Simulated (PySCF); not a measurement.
A species of formula C4H8Si has this rotational fingerprint, computed with PBE0-D3(BJ)/def2-SVP geometry optimisation, gas phase (PySCF 2.14.0):

```
Rotational constants : A = 12444, B = 1503, C = 1387 MHz
Dipole components    : |μa| = 0.46 D, |μb| = 0.26 D, |μc| = 0.00 D
Inertial defect      : -12.32 u·Å²
κ                    : -0.98
```

Task: Which candidate fits, each taken in the one conformer that was computed?
A. `[CH:1]#[C:2][SiH2:3][CH2:4][CH3:5]` with C2–Si3–C4–C5 58°
B. `[SiH3:1][CH2:2][C:3]1=[CH:4][CH2:5]1` with Si1–C2–C3–C4 -101°
C. `[CH2:1]=[CH:2][C@H:3]1[CH2:4][SiH2:5]1` with C1–C2–C3–C4 0°
D. `[CH2:1]=[CH:2][SiH:3]1[CH2:4][CH2:5]1` with C1–C2–Si3–C4 -27°
E. `CC#CC[SiH3]`
F. `C1=CC[SiH2]C1`

Result: E. It is CC#CC[SiH3], a near-prolate asymmetric top. The candidates at the same level (rigid rotor, commonest isotopes):

```json
{"SMILES": "C#C[SiH2]CC", "A (MHz)": "6027", "B (MHz)": "2448", "C (MHz)": "1894", "μa (D)": "0.44", "μb (D)": "0.63", "μc (D)": "0.32", "Δ (u·Å²)": "-23.46", "point group": "C1", "rotor": "asymmetric top"}
{"SMILES": "[SiH3]CC1=CC1", "A (MHz)": "9818", "B (MHz)": "2059", "C (MHz)": "1965", "μa (D)": "0.42", "μb (D)": "0.79", "μc (D)": "0.09", "Δ (u·Å²)": "-39.81", "point group": "C1", "rotor": "near-prolate asymmetric top"}
{"SMILES": "CC#CC[SiH3]", "A (MHz)": "12444", "B (MHz)": "1503", "C (MHz)": "1387", "μa (D)": "0.46", "μb (D)": "0.26", "μc (D)": "0.00", "Δ (u·Å²)": "-12.32", "point group": "–", "rotor": "near-prolate asymmetric top"}
{"SMILES": "C=C[SiH]1CC1", "A (MHz)": "7692", "B (MHz)": "2714", "C (MHz)": "2399", "μa (D)": "0.55", "μb (D)": "0.16", "μc (D)": "0.01", "Δ (u·Å²)": "-41.26", "point group": "–", "rotor": "asymmetric top"}
{"SMILES": "C=C[C@H]1C[SiH2]1", "A (MHz)": "8146", "B (MHz)": "2611", "C (MHz)": "2472", "μa (D)": "0.67", "μb (D)": "0.04", "μc (D)": "0.23", "Δ (u·Å²)": "-51.19", "point group": "C1", "rotor": "near-prolate asymmetric top"}
{"SMILES": "C1=CC[SiH2]C1", "A (MHz)": "5927", "B (MHz)": "4511", "C (MHz)": "2730", "μa (D)": "0.35", "μb (D)": "0.00", "μc (D)": "0.00", "Δ (u·Å²)": "-12.16", "point group": "C2v", "rotor": "asymmetric top"}
```

`C1=CC[SiH2]C1` has B 200 % too high; `C=C[SiH]1CC1` has B 81 % too high; `[SiH3]CC1=CC1` has C 42 % too high; `C#C[SiH2]CC` has B 63 % too high; `C=C[C@H]1C[SiH2]1` has C 78 % too high. No structure here is proved a minimum.

Timing: 6 timed runs behind this (PBE0-D3(BJ)/def2-SVP geometry optimisation; inputs of 13 atoms) took 28 to 70 s of wall time each (median 34 s), on one thread of various Arm Neoverse processors (where recorded). Some hosts were shared with other jobs.
